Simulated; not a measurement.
Program: an electronic-structure code.

input.yaml

```yaml
accuracy: low
crystal:
  lattice:
    - [7.4, 0.0, 0.0]
    - [-3.7, 6.408588, 0.0]
    - [0.0, 0.0, 15.9]
  atoms:
    - { symbol: Sn, position: [0.00715471, -0.00338394, 0.14154842] }
    - { symbol: S, position: [0.38044377, 0.19690813, 0.24746986] }
    - { symbol: S, position: [0.18363837, 0.33322292, 0.07061291] }
    - { symbol: Sn, position: [0.02334458, 0.50203585, 0.15045213] }
    - { symbol: S, position: [0.35064828, 0.66498263, 0.24524289] }
    - { symbol: S, position: [0.20960354, 0.8324591, 0.05779144] }
    - { symbol: Sn, position: [0.49689603, 0.0135393, 0.15292405] }
    - { symbol: S, position: [0.82431203, 0.15171583, 0.25240773] }
    - { symbol: S, position: [0.72588149, 0.34814538, 0.05662095] }
    - { symbol: Sn, position: [0.52932943, 0.51340349, 0.15593528] }
    - { symbol: S, position: [0.85045668, 0.65169109, 0.25661677] }
    - { symbol: S, position: [0.66656208, 0.82449331, 0.05622186] }
    - { symbol: Se, position: [-0.20626437, 0.38761066, 0.34871643] }
basis:
  ecutwfc: 420.0
kpoints:
  mp_grid: { grid: [2, 2, 1] }
hamiltonian:
  xc: pbe
scf:
  occupations: { method: fermi_dirac, width: 0.02 }
  lower_state_search: "off"
  max_iter: 99
md:
  timestep: 2
  n_steps: 25
  ensemble: nvt_langevin
  initial_velocities: maxwell_boltzmann
  seed: 319162
```

Command:

```bash
$ dft run input.yaml --threads 2 --pin off --max-ram 5120MiB --backend cpu --events-out ev --progress --plain --runs-dir out
```

Question: What happens when this is run?

Answer: The program refused the input.

```
Error: invalid value for `md.temperature`: is required — the nvt_* ensembles, npt_langevin and the maxwell_boltzmann velocity draw need a target temperature in K
```

The PBE dynamics run behind this (13 atoms in its input) lasted 0.02 s of wall time on 2 threads of Intel Xeon Platinum 8581C (Emerald Rapids). The host was shared, so the time is rough. The program was a development build.
